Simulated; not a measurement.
Reactions of `CO[SiH](F)O[SiH2]Cl`.

Gas-phase electronic energies from the program, PBE0-D4/def2-TZVP geometries. CBS: MP2 limit from def2 TZ/QZ plus the TZ coupled-cluster correction, frozen cores. This one scheme is used for every species, atoms too. DFT in def2-TZVPP. Open shells (•) are unrestricted, without spin–orbit coupling. Spin–orbit coupling would lower the free atoms: a little for C, Cl, F, O, Si. One conformer a species, not always the lowest.

| reaction | CCSD(T)/CBS(def2) (eV) |
| --- | --- |
| `CO[SiH](F)O[SiH2]Cl` → `CO[SiH](O)F` + `[SiH]Cl` | 3.26 |
| `CO[SiH](F)O[SiH2]Cl` → C• + Cl• + F• + 6 H• + 2 O• + 2 Si• | ? |
| `CO[SiH](F)O[SiH2]Cl` + `CN[SiH3]` → `CN([SiH3])[SiH2]Cl` + `CO[SiH](O)F` | ? |
| `CO[SiH](F)O[SiH2]Cl` + H–F → `CO[SiH](F)O[SiH2]F` + HCl | -0.45 |
| `CO[SiH](F)O[SiH2]Cl` + `N=CO` → `O/C=N/[SiH2]Cl` + `CO[SiH](O)F` | 0.56 |
| `CO[SiH](F)O[SiH2]Cl` + H₂ → `CO[SiH](F)O[SiH3]` + HCl | 0.92 |
| `CO[SiH](F)O[SiH2]Cl` → `[CH2]` (triplet) + `O[SiH](F)O[SiH2]Cl` | 3.89 |

Task: Fill in the missing values. (Estimate.)

Result: Computed: `CO[SiH](F)O[SiH2]Cl` → C• + Cl• + F• + 6 H• + 2 O• + 2 Si•: +52.58 eV; `CO[SiH](F)O[SiH2]Cl` + `CN[SiH3]` → `CN([SiH3])[SiH2]Cl` + `CO[SiH](O)F`: +0.45 eV.

Largest T1 diagnostic: 0.014, for `N=CO`.

Wall-clock times of runs on species here: PBE0-D4/def2-TZVP relaxation (14 runs), 0.15 s to 2.6 min each. They ran on 2 to 4 threads of various AMD EPYC, Arm Neoverse and Intel Xeon processors (where recorded), plus one NVIDIA H100 GPU for 3 of the runs. Some shared hosts and GPUs; development build.
